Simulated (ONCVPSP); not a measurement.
An odd input for ONCVPSP 4.0.1 (Np (Z = 93))

Command:

```bash
oncvpsp.x < Np.dat > Np.out
```

Input:

```
# ATOM AND REFERENCE CONFIGURATION
# atsym  z   nc   nv     iexc    psfile
  Np 93.00   13    6  -106131      upf
#
#   n    l    f
    1    0    2.00
    2    0    2.00
    2    1    6.00
    3    0    2.00
    3    1    6.00
    3    2   10.00
    4    0    2.00
    4    1    6.00
    4    2   10.00
    4    3   14.00
    5    0    2.00
    5    1    6.00
    5    2   10.00
    5    3    4.00
    6    0    2.00
    6    1    6.00
    6    2    1.00
    7    0    1.75
    7    1    0.25
#
# PSEUDOPOTENTIAL AND OPTIMIZATION
# lmax
    2
#
#   l,   rc,      ep,       ncon, nbas, qcut
    0    2.70    0.00    4    8    4.30
    1    3.35    0.00    4    8    4.40
    2    3.80    0.00    3    7    4.90
    3    1.90    0.00    4    9    8.90
#
# LOCAL POTENTIAL
# lloc, lpopt,  rc(5),   dvloc0
    3    5    1.90    0.00
#
# VANDERBILT-KLEINMAN-BYLANDER PROJECTORs
# l, nproj, debl
    0    2    1.50
    1    2    3.80
    2    2    2.10
    3    0    3.50
#
# MODEL CORE CHARGE
# icmod, fcfact, rcfact
    3    4.25    1.55
#
# LOG DERIVATIVE ANALYSIS
# epsh1, epsh2, depsh
   -3.00    5.00    0.02
#
# OUTPUT GRID
# rlmax, drl
    6.00    0.01
#
# TEST CONFIGURATIONS
# ncnf
    4
# nvcnf
#   n    l    f
    6
    5    3    4.00
    6    0    2.00
    6    1    6.00
    6    2    1.00
    7    0    2.00
    7    1    0.00
#
    6
    5    3    4.00
    6    0    2.00
    6    1    6.00
    6    2    1.00
    7    0    1.00
    7    1    0.00
#
    6
    5    3    4.00
    6    0    2.00
    6    1    6.00
    6    2    1.00
    7    0    0.00
    7    1    0.00
#
    6
    5    3    5.00
    6    0    2.00
    6    1    6.00
    6    2    1.00
    7    0    0.00
    7    1    0.00
#
```

This is an input that runs to its end, with one change: lmax lowered by one with the lists unchanged. The unchanged file is no sound one. Note: ghosts flagged at negative energy: s at -56.5 eV; GHOST(+) flagged for p at 9.5 eV, d at 102.0 eV. A true bound ghost makes a file unfit for plane-wave use.

Q: How does the run end?

A: The program refuses the input: "Read ERROR, input data file line 34".

```
ONCVPSP  (Optimized Norm-Conservinng Vanderbilt PSeudopotential)
scalar-relativistic version 4.0.1

Read ERROR, input data file line  34
Program will stop
```
